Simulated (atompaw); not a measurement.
## Zr PAW (atompaw): all-electron and pseudo phase curves

- Element: Zr
- Generator: atompaw 4.2.0.5
- Type: PAW
- Functional: PBEsol
- Relativity: scalar-relativistic
- Frozen core: [Ar] 3d10
- Valence charge: 12
- Reference configuration: 4s2 4p6 4d1 5s0 5p0 (charge +3)
- Partial waves: 4s (bound): rc 1.85 bohr; 5s (bound, empty): rc 1.90 bohr; 4p (bound): rc 2.45 bohr; 5p (bound, empty): rc 2.75 bohr; 4d (bound): rc 2.75 bohr; 4d channel at -1.65 Ry: rc 2.75 bohr
- Local potential: troulliermartins scheme with l = 3 at 0 Ry, radius 2.50 bohr
- Core correction: smooth core density matched at 1.95 bohr
- Augmentation charge: sinc compensation charge, radius 2.75 bohr; PAW radius 2.75 bohr; waves and projectors: custom rrkj gramschmidtortho

The phase is arctan(r·u′/u) with u = r·R(r), unwrapped; energies in Ry, scanned from -8 to 5 Ry. A pole is an energy at which the radial function vanishes at the test radius. The pseudo phase is shifted by a multiple of π to meet the all-electron one at the reference energy, and phase errors are pseudo minus all-electron; the curves can meet again beyond the range given. Levels narrower than the energy grid can be missing from the lists of poles.

| channel | radius (bohr) | reference energy (Ry) | poles, all-electron | poles, pseudo | unbroken range about the reference energy with phases within 0.05 rad | phase error 1 Ry above the reference energy (rad) |
| --- | --- | --- | --- | --- | --- | --- |
| s | 2.77 | -1.77 | -5.95, 0.58 | -5.95, 0.71 | below 2.4 | +0.004 |
| p | 2.77 | -1.38 | -4.25, 1.72 | -4.25, 1.12 | below 0.9 | -0.031 |
| d | 2.77 | -2.07 | -1.65, 3.80 | -2.78, -1.65 | -2.7 to 0.0 | +0.001 |

Note: ghost state, extra bound levels that the all-electron valence spectrum of the same l lacks: d at -37.8 eV. A true bound ghost makes a file unfit for plane-wave use.

Phases in the s channel:

```tsv
E (Ry)	all-electron	pseudo
-8.00	1.411	1.411
-7.52	1.402	1.402
-7.04	1.389	1.390
-6.56	1.368	1.368
-6.08	1.139	1.140
-5.60	-1.741	-1.741
-5.12	-1.776	-1.775
-4.64	-1.804	-1.803
-4.16	-1.837	-1.836
-3.68	-1.883	-1.882
-3.20	-1.956	-1.954
-2.72	-2.091	-2.089
-2.24	-2.420	-2.419
-1.76	-3.356	-3.356
-1.28	-4.186	-4.184
-0.80	-4.470	-4.466
-0.32	-4.595	-4.589
0.16	-4.668	-4.659
0.64	-4.718	-4.707
1.12	-4.760	-4.743
1.60	-4.798	-4.774
2.08	-4.840	-4.804
2.56	-4.890	-4.833
3.04	-4.962	-4.866
3.52	-5.088	-4.905
4.00	-5.381	-4.956
4.48	-6.281	-5.027
4.96	-7.207	-5.140
```

Timing: the atompaw run behind this needed 1.7 s on one thread (processor not recorded).
